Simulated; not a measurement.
Valence configurations of Po. Method: Dirac Kohn-Sham, PBEsol, spin-unpolarised, spherical densities, finite nucleus; open shells fill j = l - 1/2 first; Fermi nuclear charge, rms radius 5.5628 fm; computed with a radial shooting solver on a logarithmic mesh with Libxc functionals. Energies are relative to [Hg] 6p4; eigenvalues in eV.

\begin{tabular}{lrrrrrr}
valence & E (eV) & e(4f5/2) & e(4f7/2) & e(5d3/2) & e(5d5/2) & e(6p1/2) \\ \hline
[Hg] 6p4 & 0.000 & -175.24 & -169.26 & -34.566 & -31.123 & -7.162 \\
[Xe] 4f14 5d10 6s1.5 6p4.5 & 5.912 & -176.23 & -170.25 & -35.486 & -32.031 & -7.619 \\
[Xe] 4f14 5d10 6s1 6p5 & 11.931 & -177.20 & -171.23 & -36.379 & -32.913 & -8.056 \\
[Xe] 4f14 5d10 6p6 & 24.278 & -179.08 & -173.11 & -38.097 & -34.608 & -8.884 \\
[Xe] 4f14 5d9 6s2 6p5 & 28.158 & -181.67 & -175.68 & -39.311 & -35.727 & -8.563 \\
[Xe] 4f13 5d10 6s1.5 6p5.5 & 180.86 & -197.17 & -191.03 & -42.302 & -38.508 & -9.074 \\
[Xe] 4f12 5d10 6s2 6p6 & 368.75 & -217.80 & -211.49 & -48.464 & -44.339 & -10.114 \\
[Xe] 4f13 5d10 6s2 6p5 & 174.33 & -196.21 & -190.07 & -41.425 & -37.641 & -8.644 \\
[Xe] 4f14 5d9.5 6s2 6p4.5 & 13.629 & -178.45 & -172.47 & -36.948 & -33.435 & -7.870 \\
[Xe] 4f14 5d8 6s2 6p6 & 59.903 & -188.15 & -182.16 & -43.985 & -40.261 & -9.915 \\
\end{tabular}

NIST lists [Hg] 6p4 as the ground configuration; this level of theory agrees among the configurations tried. The energies are those of spherical spin-averaged densities, not of single terms.

Cost: 10 timed runs behind this needed 0.21 to 0.23 s of wall time each (median 0.22 s), on one thread (processor not recorded).
